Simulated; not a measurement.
Consider the formal exchange of groups at a C–Si bond: `C=C[SiH2]CN` + `N=C[SiH3]` → `C=C[SiH2]C=N` + `NC[SiH3]`.

Program: an electronic-structure code. Geometries: PBE0-D4/def2-TZVP. ΔE: electronic, gas phase. CBS: MP2 limit from def2 TZ/QZ plus the TZ coupled-cluster correction, frozen cores. Functionals use def2-TZVPP. One conformer a species, not always the lowest.

Is it downhill or uphill in electronic energy at CCSD(T)/CBS, and by how much? (Best estimate.)

The program gave: Downhill: ΔE = -1.2 kcal/mol.

What do these levels give: PBE0-D4, ωB97X-V, B2PLYP, PBE0, HF/def2-TZVPP, SCS-MP2/def2-TZVPP, CCSD/def2-TZVPP, CCSD(T)/def2-TZVPP, MP2/def2-QZVPP, SCS-MP2/def2-QZVPP, HF/CBS(def2), CCSD/CBS(def2)? (Estimate.)

The program gave: PBE0-D4 -1.1, ωB97X-V -1.4, B2PLYP -1.2, PBE0 -1.1, HF/def2-TZVPP -2.0, SCS-MP2/def2-TZVPP -1.4, CCSD/def2-TZVPP -1.4, CCSD(T)/def2-TZVPP -1.2, MP2/def2-QZVPP -1.3, SCS-MP2/def2-QZVPP -1.4, HF/CBS(def2) -2.0, CCSD/CBS(def2) -1.4 kcal/mol.

Largest T1 diagnostic among the species: 0.012.

Wall-clock times of runs on species here: CCSD(T)/def2-TZVPP single point (4 runs), 20 s to 6.9 min each. They ran on 2 to 4 threads of Arm Neoverse V1 or Arm Neoverse V2 (where recorded). Some shared hosts; development build.
